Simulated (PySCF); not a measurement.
Values are calculated unless marked as measured or tabulated.
C2H9GeOSi

C2H9GeOSi is a small molecule (built as: Ge site whose three back bonds go to CH3, CH3, OSiH3), neutral, doublet. The structure, one conformer, was relaxed in the gas phase by PBE0-D3(BJ)/def2-SVP. No frequency run checks that it is a minimum.

SMILES: [CH3][Ge]([CH3])[O][SiH3]

```
atom   x (Å)   y (Å)   z (Å)
 Ge1  -0.491   0.124  -0.713
  C2  -1.659  -0.910   0.480
  C3  -0.940   2.030  -0.706
  O4   1.150   0.066   0.019
 Si5   2.369  -1.040   0.175
  H6  -2.702  -0.860   0.133
  H7  -1.594  -0.482   1.493
  H8  -1.347  -1.963   0.517
  H9  -0.229   2.594  -1.325
 H10  -0.876   2.398   0.331
 H11  -1.958   2.192  -1.087
 H12   3.043  -0.841   1.492
 H13   1.843  -2.443   0.115
 H14   3.384  -0.879  -0.911
```

EPR values by unrestricted B3LYP, IGLO-III on C O Si, def2-TZVP-core on Ge, pcH-1 on H (-core: s and p functions uncontracted, three tight s functions added).

Q: Predict g and the largest hyperfine couplings. Where does the spin sit?

A: g = 1.9937, 2.0021, 2.0154. The spin sits on Ge1 (75 %, bonded to 2 C + 1 O) by Mulliken populations.
```
atom  isotope  isotropic (MHz)  dipolar, principal values (MHz)
 Ge1     73Ge           -238.1                -58.3, 28.8, 29.5
  C2      13C             70.8                 -9.3, -8.6, 17.9
  C3      13C             64.7                 -8.7, -8.0, 16.7
  H7       1H             44.8                   -5.7, 0.5, 5.1
 H10       1H             44.5                   -5.4, 0.5, 4.9
  O4      17O            -15.9                -30.4, 15.0, 15.4
```

Q: How do the isotropic couplings move with BHandHLYP?

A: Ge1 -238.1 to -256.5 MHz, C2 70.8 to 72.6 MHz, C3 64.7 to 66.5 MHz, H7 44.8 to 43.3 MHz.

Hyperfine couplings lack scalar relativity, which matters from Cu on.

Of two timed runs behind this (inputs of 14 atoms), the shorter needed 4.7 min of wall time and the longer 4.9 min, on one thread of Intel Xeon Platinum 8259CL. The hosts were shared with other jobs.
